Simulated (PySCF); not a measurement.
CH₂N, doublet (typed; the unrestricted solution is spin-contaminated), at a GFN2-xTB geometry; CCSD/def2-SVP (PySCF).

This input is right and runs as meant.

PySCF was given this input:
```python
from pyscf import gto, scf, cc

mol = gto.Mole()
mol.atom = '''
C 
N  1 1.213614
H  1 1.097234 2 123.890055
H  1 1.097234 3 112.219889 2 180.000000
'''
mol.basis = 'def2-svp'
mol.charge = 0
mol.spin = 1
mol.verbose = 4
mol.build()

mf = scf.UHF(mol)
mf.kernel()

mycc = cc.CCSD(mf)
mycc.kernel()
print('E(CCSD) = %.10f' % mycc.e_tot)
```

It converges to -93.64364 Eh.

Edit:
```diff
 mf = scf.UHF(mol)
-mf.kernel()
```

Question: What does the program do after this edit?

Answer: The SCF wasn't run ahead of the correlated step. PySCF 2.14.0 then runs the SCF itself and gives the same energy as the correct input, -93.64364 Eh, so here the slip does no harm.

Edit:
```diff
 mol.charge = 0
-mol.spin = 1
 mol.verbose = 4
```

Question: What happens when this is run?

Answer: spin was left out for an open shell. The program stops before any SCF cycle: `RuntimeError: Electron number 15 and spin 0 are not consistent`.

Edit:
```diff
 mycc = cc.CCSD(mf)
+mycc.max_cycle = 3
 mycc.kernel()
```

Question: What does the program do after this edit?

Answer: mycc.max_cycle is too small. The run doesn't converge: `UCCSD not converged`.

Edit:
```diff
 mf = scf.UHF(mol)
+mf.max_cycle = 2
 mf.kernel()
```

Question: What happens when this is run?

Answer: The correlated step ran on an unconverged SCF. The SCF stops after 2 cycles with `SCF not converged.`, but CCSD still converges on those orbitals and gives -93.64292 Eh instead of -93.64364 Eh.
